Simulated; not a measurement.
Candidate structures and what became of them. Ga(Me)(NH2), drawn as [CH3][Ga][NH2]. Multiplicity 2 throughout.

Atoms are numbered as in this geometry, which each start damages in one way:

```xyz
8

Ga     0.4807     0.3167     1.0416
C     -0.2539     1.2687    -0.7670
H     -1.2235     1.7264    -0.5767
H     -0.3526     0.4774    -1.5074
H      0.4460     2.0244    -1.1175
N      0.4608    -1.5760     0.8883
H     -0.3256    -2.0237     0.4211
H      0.7681    -2.2139     1.6177
```
Charge 0, spin multiplicity 2.

Level of theory: PBE0/def2-TZVP, unrestricted.

```
                                          start  first stationary point                                                                               final structure  point group  ΔE (kcal/mol)
-  --------------------------------------------  ----------------------  --------------------------------------------------------------------------------------------  -----------  -------------
A             positions of Ga1 and N6 exchanged                 minimum             lost Ga–C, N–H, N–H; formed Ga–H, Ga–H, C–N (bonds: 3 C–H, 1 C–N, 2 Ga–H, 1 Ga–N)           Cs           43.5
B                all coordinates scaled by 0.88       very flat minimum                                    same bonds; against F: another conformation or arrangement           C1            0.0
C             positions of Ga1 and C2 exchanged                 minimum  lost Ga–N, C–H, C–H, C–H; formed Ga–H, Ga–H, Ga–H, C–N (bonds: 1 C–Ga, 1 C–N, 3 Ga–H, 2 H–N)           Cs           74.4
D                all coordinates scaled by 1.25                 minimum                                                                                    same bonds           Cs            0.0
E                bond Ga1-C2 stretched by 1.4 A                 minimum                                                                                    same bonds           Cs            0.0
F                bond Ga1-N6 stretched by 0.9 A       very flat minimum                                                                                    same bonds           Cs            0.0
G  every atom displaced at random, sigma 0.10 A                 minimum                                    same bonds; against F: another conformation or arrangement           C1            0.0
```

ΔE is the electronic energy of the final structure above the lowest one found. Bonds are judged by distance (1.2 times the sum of covalent radii, 1.32 for bridging hydrogen, 1.5 where pieces are held stiffly; atoms across a flat four-ring of two O, N, S or halogen bridges, and doubly bridged s-block atoms, are not joined). An optimiser finds the nearest stationary point, so a lower structure may exist.
